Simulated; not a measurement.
The numbers below are computed, except where a source is named.
The einsteinium ion Es+ inside a hard spherical wall (all orbitals vanish at R), configuration held at [Rn] 5f11 7s1 and not refilled when levels cross. Code: a radial shooting solver on a logarithmic mesh with Libxc functionals. Model: scalar-relativistic Kohn-Sham, PBE, spin-polarised, spherical densities, finite nucleus; open shells are filled with parallel spins first (spin-orbit coupling, left out, can overturn this in heavy ions); Fermi nuclear charge, rms radius 5.85 fm (estimated from 0.836 A^(1/3) + 0.57 fm). Eigenvalues in eV for spin up, with the zero of energy where the potential of the charges vanishes at infinity; a dash marks a level that is unbound or too diffuse for the functional's potential to be trusted. A positive occupied level is held by the wall or, in an anion where self-interaction has pushed it up, behind a barrier. The pressure on the wall is -dE/dV.

R (bohr)	E (hartree)	kinetic (hartree)	e(6s)	e(6p)	e(5f)	e(7s)	e(6d, empty)	e(7p, empty)	pressure (GPa)
free	-33794.3340	41066.318	-65.375	-31.825	-12.029	-9.823	-6.724	-5.404	0
20	-33794.3340	41066.318	-65.375	-31.825	-12.029	-9.823	-6.724	-5.404	< 0.0001
12	-33794.3340	41066.318	-65.374	-31.824	-12.028	-9.823	-6.723	-5.389	0.000214
8	-33794.3316	41066.344	-65.274	-31.727	-11.929	-9.705	-6.598	-4.828	0.111
6	-33794.3058	41066.524	-64.751	-31.236	-11.410	-8.775	-5.875	-2.352	2.22
4	-33793.9573	41068.357	-61.709	-28.454	-8.200	-0.132	-0.853	13.420	81.7
3.5	-33793.5066	41070.646	-59.064	-25.865	-5.240	8.436	3.698	26.695	264
3	-33792.3156	41076.432	-53.774	-20.171	0.862	26.679	13.108	52.476	997

Run times: 8 timed runs behind this took 0.32 to 0.4 s of wall time each (median 0.37 s), on one thread (processor not recorded).
